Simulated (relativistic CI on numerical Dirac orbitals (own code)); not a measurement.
Forbidden transitions in Lr52+

Calculated at this level of theory: Dirac-Coulomb-Breit CI, orbitals from a KLI potential per configuration, QED by a radiative potential, unscaled Slater integrals (own radial code, finite nucleus).

Configurations in the expansion (outside the closed core [Ar] 3d10 4p6 4d10): 4s2.4f5, 4s2.4f4.5s, 4s2.4f4.5p, 4s2.4f3.5s2, 4s.4f6, 4s2.4f3.5s.5p, 4s2.4f3.5p2, 4s2.4f4.6s. Levels of other configurations are missing.

| λ vac (nm) | Lower | Upper | Type | A (s⁻¹) | log gf |
| --- | --- | --- | --- | --- | --- |
| 23.266 | 4s2.4f5 4G°_5/2 [1] | 4s2.4f5 4D°_7/2 [24] | M1 | 6.93e+03 | -6.35 |
| 29.840 | 4s2.4f5 4G°_5/2 [1] | 4s2.4f5 4P°_3/2 [14] | M1 | 3.59e+03 | -6.72 |
| 32.092 | 4s2.4f5 4G°_5/2 [1] | 4s2.4f5 2D°_5/2 [12] | M1 | 2.02e+04 | -5.73 |
| 37.581 | 4s2.4f5 4G°_5/2 [1] | 4s2.4f5 2G°_7/2 [10] | M1 | 6.01e+03 | -5.99 |
| 39.406 | 4s2.4f5 6H°_7/2 [2] | 4s2.4f5 4D°_7/2 [24] | M1 | 1.57e+03 | -6.53 |
| 40.023 | 4s2.4f5 6H°_5/2 [3] | 4s2.4f5 4F°_5/2 [25] | M1 | 1.60e+05 | -4.64 |
| 41.335 | 4s2.4f5 4F°_3/2 [4] | 4s2.4f5 4F°_5/2 [25] | M1 | 6.35e+04 | -5.01 |
| 41.699 | 4s2.4f5 6H°_5/2 [3] | 4s2.4f5 4D°_7/2 [24] | M1 | 1.38e+03 | -6.54 |
| 42.313 | 4s2.4f5 6H°_7/2 [2] | 4s2.4f5 2G°_7/2 [20] | M1 | 7.39e+04 | -4.80 |
| 44.967 | 4s2.4f5 6H°_5/2 [3] | 4s2.4f5 2G°_7/2 [20] | M1 | 2.16e+05 | -4.28 |
| 45.236 | 4s2.4f5 6H°_7/2 [2] | 4s2.4f5 6F°_5/2 [16] | M1 | 1.43e+05 | -4.58 |
| 45.639 | 4s2.4f5 6H°_5/2 [3] | 4s2.4f5 4F°_3/2 [18] | M1 | 2.37e+04 | -5.53 |
| 46.155 | 4s2.4f5 4F°_3/2 [4] | 4s2.4f5 2P°_1/2 [21] | M1 | 2.53e+05 | -4.79 |
| 47.351 | 4s2.4f5 6H°_7/2 [2] | 4s2.4f5 6H°_9/2 [15] | M1 | 3.67e+05 | -3.91 |
| 47.353 | 4s2.4f5 4F°_3/2 [4] | 4s2.4f5 4F°_3/2 [18] | M1 | 9.74e+04 | -4.88 |
| 48.283 | 4s2.4f5 6H°_5/2 [3] | 4s2.4f5 6F°_5/2 [16] | M1 | 1.82e+05 | -4.42 |
| 50.205 | 4s2.4f5 4F°_3/2 [4] | 4s2.4f5 6F°_5/2 [16] | M1 | 1.20e+05 | -4.57 |
| 50.224 | 4s2.4f5 6H°_9/2 [7] | 4s2.4f5 4D°_7/2 [24] | M1 | 1.99e+04 | -5.22 |
| 50.316 | 4s2.4f5 2L°_15/2 [6] | 4s2.4f5 4M°_17/2 [23] | M1 | 1.39e+05 | -4.02 |
| 50.431 | 4s2.4f5 6F°_1/2 [5] | 4s2.4f5 2P°_1/2 [21] | M1 | 4.52e+04 | -5.46 |
| 50.524 | 4s2.4f5 4G°_5/2 [1] | 4s2.4f5 4F°_3/2 [4] | M1 | 1.11e+05 | -4.77 |
| 51.864 | 4s2.4f5 6F°_1/2 [5] | 4s2.4f5 4F°_3/2 [18] | M1 | 1.65e+05 | -4.57 |
| 52.633 | 4s2.4f5 4G°_5/2 [1] | 4s2.4f5 6H°_5/2 [3] | M1 | 1.83e+05 | -4.34 |
| 55.002 | 4s2.4f5 2L°_15/2 [6] | 4s2.4f5 4M°_15/2 [17] | M1 | 1.67e+05 | -3.92 |
| 55.972 | 4s2.4f5 6H°_9/2 [7] | 4s2.4f5 6H°_11/2 [19] | M1 | 1.23e+05 | -4.16 |
| 56.804 | 4s2.4f5 4G°_5/2 [1] | 4s2.4f5 6H°_7/2 [2] | M1 | 2.11e+05 | -4.09 |
| 57.550 | 4s2.4f5 2G°_7/2 [10] | 4s2.4f5 4F°_5/2 [25] | M1 | 3.43e+04 | -4.99 |
| 58.050 | 4s2.4f5 4I°_11/2 [8] | 4s2.4f5 4L°_13/2 [22] | M1 | 5.89e+04 | -4.38 |
| 60.178 | 4s2.4f5 2K°_13/2 [9] | 4s2.4f5 4L°_13/2 [22] | M1 | 1.06e+05 | -4.09 |
| 60.549 | 4s2.4f5 4I°_11/2 [8] | 4s2.4f5 6H°_11/2 [19] | M1 | 7.34e+04 | -4.31 |
| 63.884 | 4s2.4f5 6H°_9/2 [7] | 4s2.4f5 6H°_9/2 [15] | M1 | 3.47e+04 | -4.67 |
| 65.315 | 4s2.4f5 2K°_13/2 [9] | 4s2.4f5 4M°_15/2 [17] | M1 | 2.08e+04 | -4.67 |
| 68.358 | 4s2.4f5 2G°_7/2 [10] | 4s2.4f5 2G°_7/2 [20] | M1 | 3.02e+04 | -4.77 |
| 72.352 | 4s2.4f5 2G°_9/2 [11] | 4s2.4f5 4D°_7/2 [24] | M1 | 4.99e+03 | -5.50 |
| 73.769 | 4s2.4f5 6H°_7/2 [2] | 4s2.4f5 2D°_5/2 [12] | M1 | 3.64e+03 | -5.75 |
| 77.974 | 4s2.4f5 2D°_5/2 [12] | 4s2.4f5 4F°_5/2 [25] | M1 | 9.58e+03 | -5.28 |
| 82.230 | 4s2.4f5 6H°_5/2 [3] | 4s2.4f5 2D°_5/2 [12] | M1 | 4.28e+03 | -5.58 |
| 84.598 | 4s2.4f5 2D°_5/2 [12] | 4s2.4f5 4D°_7/2 [24] | M1 | 5.00e+03 | -5.37 |
| 84.914 | 4s2.4f5 2G°_9/2 [11] | 4s2.4f5 6H°_11/2 [19] | M1 | 4.79e+03 | -5.21 |
| 86.541 | 4s2.4f5 6H°_7/2 [2] | 4s2.4f5 2G°_9/2 [11] | M1 | 4.35e+03 | -5.31 |
| 87.967 | 4s2.4f5 4F°_3/2 [4] | 4s2.4f5 2D°_5/2 [12] | M1 | 6.25e+03 | -5.36 |
| 111.05 | 4s2.4f5 6H°_7/2 [2] | 4s2.4f5 2G°_7/2 [10] | M1 | 4.64e+03 | -5.16 |
| 131.41 | 4s2.4f5 6H°_5/2 [3] | 4s2.4f5 2G°_7/2 [10] | M1 | 8.24e+03 | -4.77 |
| 139.65 | 4s2.4f5 2K°_13/2 [9] | 4s2.4f5 2H°_11/2 [13] | M1 | 1.42e+03 | -5.30 |
| 182.96 | 4s2.4f5 6H°_7/2 [2] | 4s2.4f5 6H°_9/2 [7] | M1 | 3.91e+03 | -4.71 |

Terms are leading LS components. Brackets give the number of a level in order of energy, since labels repeat. The list gives strong lines, with weight on those to low levels, among the lowest 200 of 2907 levels, so that lines to higher ones, which can be the strongest, are missing. Levels whose partners in the same complex of configurations lie outside the list can be far off, and so can their lines. Rates are taken at the computed energies, electric ones in the length gauge.

At this charge energies of transitions that change n are usually good to better than 1 %, and those within a shell (Δn = 0) to a few per cent.

LS names give the leading component of a level, which can be under half, so a name can repeat, a term be missing and a line seem to break the LS rules.

Time and hardware: the calculation behind this took 2.2 s of wall time on one thread (processor not recorded).
